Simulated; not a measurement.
The numbers below are computed, except where a source is named.
Neutral lawrencium inside a hard spherical wall (all orbitals vanish at R), configuration held at [Rn] 5f14 7s2 7p1 and not refilled when levels cross. Level of theory: scalar-relativistic Kohn-Sham, PBEsol, spin-polarised, spherical densities, point nucleus; open shells are filled with parallel spins first (spin-orbit coupling, left out, can overturn this in heavy ions) (a radial shooting solver on a logarithmic mesh with Libxc functionals). Eigenvalues in eV for spin up, with the zero of energy where the potential of the charges vanishes at infinity; a dash marks a level that is unbound or too diffuse for the functional's potential to be trusted. A positive occupied level is held by the wall or, in an anion where self-interaction has pushed it up, behind a barrier. The pressure on the wall is -dE/dV.

| R (bohr) | E (hartree) | kinetic (hartree) | e(6p) | e(5f) | e(7s) | e(6d, empty) | e(7p) | e(6f, empty) | pressure (GPa) |
|---|---|---|---|---|---|---|---|---|---|
| free | -37540.6057 | 47033.736 | -32.380 | -14.293 | -6.743 | -3.067 | -2.117 | - | 0 |
| 20 | -37540.6057 | 47033.736 | -32.380 | -14.293 | -6.742 | -3.066 | -2.117 | 1.057 | < 0.0001 |
| 12 | -37540.6045 | 47033.744 | -32.280 | -14.193 | -6.667 | -2.982 | -2.031 | 2.625 | 0.0147 |
| 10 | -37540.6003 | 47033.768 | -32.086 | -13.996 | -6.530 | -2.820 | -1.828 | 3.727 | 0.0945 |
| 6 | -37540.4607 | 47034.449 | -29.660 | -11.503 | -4.530 | -0.627 | 1.895 | 11.293 | 8.76 |
| 5 | -37540.2228 | 47035.457 | -27.572 | -9.290 | -1.985 | 1.625 | 6.510 | 17.335 | 36.4 |
| 4 | -37539.4672 | 47038.444 | -23.635 | -4.930 | 5.028 | 6.733 | 18.428 | 29.496 | 197 |
| 3 | -37536.2633 | 47050.974 | -13.198 | 6.784 | 30.484 | 22.083 | 56.671 | 59.972 | 1730 |
| 2 | -37513.1130 | 47135.473 | 39.607 | 54.844 | 169.47 | 97.696 | 233.01 | 176.01 | 35800 |

Timing: 9 timed runs behind this took 0.45 to 0.56 s of wall time each (median 0.53 s), on one thread (processor not recorded).
